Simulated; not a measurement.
An input meant for TiSi₄⁺ (charge 1, doublet; scaled by 1.25).

```yaml
crystal:
  periodic: [false, false, false]
  atoms:
    - {symbol: Ti, position_ang: [2.136591, 1.052643, -0.188059]}
    - {symbol: Si, position_ang: [0.795440, -1.586863, -0.081592]}
    - {symbol: Si, position_ang: [-0.512278, 0.816274, -1.492021]}
    - {symbol: Si, position_ang: [-0.232591, 0.794630, 1.571921]}
    - {symbol: Si, position_ang: [-2.187162, -1.076684, 0.189765]}
basis:
  gaussian: {orbitals: 6-31G}
total_charge: 1
magnetization: {spin_polarized: true, initial_magnetization: 1}
hamiltonian: {xc: {name: HF}}
correlation: {method: rpa, electrons: all}
scf: {max_iter: 3}
```

```sh
$ dft run in.yaml --threads 4 --pin off --events-out ev --progress --plain --max-ram 4787MiB
```

Output, abridged:

```
Error: invalid value for `basis.gaussian`: such a run doesn't read scf.max_iter; remove what it names
```

In this input the input holds a key that doesn't belong there. The program refused the input.

The run behind this (5 atoms in its input) lasted 0.05 s of wall time on 4 threads of Arm Neoverse V2. The host was shared with other jobs. The program was a development build.
